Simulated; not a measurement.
Reactions of CH5FO3Si (`OC(O)(F)O[SiH3]`).

Calculated with an electronic-structure code (gas phase, PBE0-D4/def2-TZVP geometries, no zero-point term in ΔE). CBS: MP2 limit from def2 TZ/QZ plus the TZ coupled-cluster correction, frozen cores. This one scheme is used for every species. DFT in def2-TZVPP. def2 core potentials past Kr. For In, Mg, Te outer-core shells are correlated without core-valence functions, which leaves a few kJ/mol of doubt a bond. One conformer a species, not always the lowest.

```tsv
reaction	ωB97X-V (kJ/mol)	HF/CBS(def2) (kJ/mol)	CCSD(T)/CBS(def2) (kJ/mol)
`OC(O)(F)O[SiH3]` + `C=C[SiH](C)O` → `C=C[SiH](C)O[SiH3]` + `OC(O)(O)F`	-21	-27	-22
`OC(O)(F)O[SiH3]` + `CBS` → `CBS[SiH3]` + `OC(O)(O)F`	37	52	35
`OC(O)(F)O[SiH3]` + H₂O → `OC(O)(O)F` + `O[SiH3]`	1	-2	5
`OC(O)(F)O[SiH3]` + `C[O][In]([OH])[OH]` → `C[O][In]([OH])[O][SiH3]` + `OC(O)(O)F`	-15	-21	-17
`OC(O)(F)O[SiH3]` + `ClC[TeH]` → `[SiH3]C(Cl)[TeH]` + `OC(O)(O)F`	86	112	81
`OC(O)(F)O[SiH3]` + `NC(O)(F)F` → `OC(F)(F)N[SiH3]` + `OC(O)(O)F`	38	49	39
`OC(O)(F)O[SiH3]` + `CC` → `CCC(O)(O)F` + `O[SiH3]`	0	11	-9
`OC(O)(F)O[SiH3]` + `C[O][Mg][OH]` → `C[O][Mg][O][SiH3]` + `OC(O)(O)F`	-34	-45	-39
```

Largest T1 diagnostic: 0.017, for `C[O][In]([OH])[OH]`.

Wall-clock times of runs on species here: PBE0-D4/def2-TZVP vibrational analysis (12 runs), 0.8 s to 7.6 min each. They ran on 2 to 4 threads of various AMD EPYC, Arm Neoverse and Intel Xeon processors (where recorded), plus one NVIDIA H100 GPU for one of the runs. Some shared hosts and GPUs; development build.
